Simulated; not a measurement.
The actinium ion Ac2+, 87 electrons, occupied as [Rn] 7s1.

Method: Dirac Kohn-Sham, exchange-only B88, spin-unpolarised, spherical densities, point nucleus; computed with a radial shooting solver on a logarithmic mesh with Libxc functionals.

Energy parts (hartree):
part                   energy
total             -25781.9245
kinetic            31105.1050
electron-nucleus  -66080.7823
Hartree             9640.3582
exchange            -446.6053

Orbitals (lengths in bohr, moments of r in powers of bohr):
[
 {"orbital": "1s1/2", "occ.": "2", "eigenvalue (hartree)": "-3928.982", "<1/r>": "116.1"},
 {"orbital": "2s1/2", "occ.": "2", "eigenvalue (hartree)": "-724.9051", "<1/r>": "29.12"},
 {"orbital": "2p1/2", "occ.": "2", "eigenvalue (hartree)": "-698.1245", "<1/r>": "29.01"},
 {"orbital": "2p3/2", "occ.": "4", "eigenvalue (hartree)": "-578.6059", "<1/r>": "21.93"},
 {"orbital": "3s1/2", "occ.": "2", "eigenvalue (hartree)": "-181.0627", "<1/r>": "10.62"},
 {"orbital": "3p1/2", "occ.": "2", "eigenvalue (hartree)": "-168.9369", "<1/r>": "10.52"},
 {"orbital": "3p3/2", "occ.": "4", "eigenvalue (hartree)": "-141.6451", "<1/r>": "8.649"},
 {"orbital": "3d3/2", "occ.": "4", "eigenvalue (hartree)": "-122.2670", "<1/r>": "8.552"},
 {"orbital": "3d5/2", "occ.": "6", "eigenvalue (hartree)": "-116.6396", "<1/r>": "8.163"},
 {"orbital": "4s1/2", "occ.": "2", "eigenvalue (hartree)": "-45.31793", "<1/r>": "4.541"},
 {"orbital": "4p1/2", "occ.": "2", "eigenvalue (hartree)": "-39.91957", "<1/r>": "4.428"},
 {"orbital": "4p3/2", "occ.": "4", "eigenvalue (hartree)": "-32.92762", "<1/r>": "3.784"},
 {"orbital": "4d3/2", "occ.": "4", "eigenvalue (hartree)": "-24.27787", "<1/r>": "3.600"},
 {"orbital": "4d5/2", "occ.": "6", "eigenvalue (hartree)": "-22.98262", "<1/r>": "3.464"},
 {"orbital": "4f5/2", "occ.": "6", "eigenvalue (hartree)": "-11.64671", "<1/r>": "3.180"},
 {"orbital": "4f7/2", "occ.": "8", "eigenvalue (hartree)": "-11.32053", "<1/r>": "3.129"},
 {"orbital": "5s1/2", "occ.": "2", "eigenvalue (hartree)": "-10.07993", "<1/r>": "1.983"},
 {"orbital": "5p1/2", "occ.": "2", "eigenvalue (hartree)": "-8.05013", "<1/r>": "1.869"},
 {"orbital": "5p3/2", "occ.": "4", "eigenvalue (hartree)": "-6.48008", "<1/r>": "1.633"},
 {"orbital": "5d3/2", "occ.": "4", "eigenvalue (hartree)": "-3.52987", "<1/r>": "1.402"},
 {"orbital": "5d5/2", "occ.": "6", "eigenvalue (hartree)": "-3.30296", "<1/r>": "1.352"},
 {"orbital": "6s1/2", "occ.": "2", "eigenvalue (hartree)": "-1.95123", "<1/r>": "0.8280"},
 {"orbital": "6p1/2", "occ.": "2", "eigenvalue (hartree)": "-1.38577", "<1/r>": "0.7291"},
 {"orbital": "6p3/2", "occ.": "4", "eigenvalue (hartree)": "-1.13295", "<1/r>": "0.6371"},
 {"orbital": "7s1/2", "occ.": "1", "eigenvalue (hartree)": "-0.51520", "<1/r>": "0.3377"},
 {"orbital": "6d3/2", "occ.": "0", "eigenvalue (hartree)": "-0.50490", "<1/r>": "0.4360"},
 {"orbital": "6d5/2", "occ.": "0", "eigenvalue (hartree)": "-0.48471", "<1/r>": "0.4201"},
 {"orbital": "7p1/2", "occ.": "0", "eigenvalue (hartree)": "-0.38769", "<1/r>": "0.2857"},
 {"orbital": "7p3/2", "occ.": "0", "eigenvalue (hartree)": "-0.34734", "<1/r>": "0.2592"}
]

The highest occupied level is 7s1/2 at -14.019 eV. The density falls to 0.001 e/bohr^3 at r = 4.56 bohr.

Run time: the run behind this took 0.2 s of wall time on one thread of Arm Neoverse V2. The host was shared with other jobs.
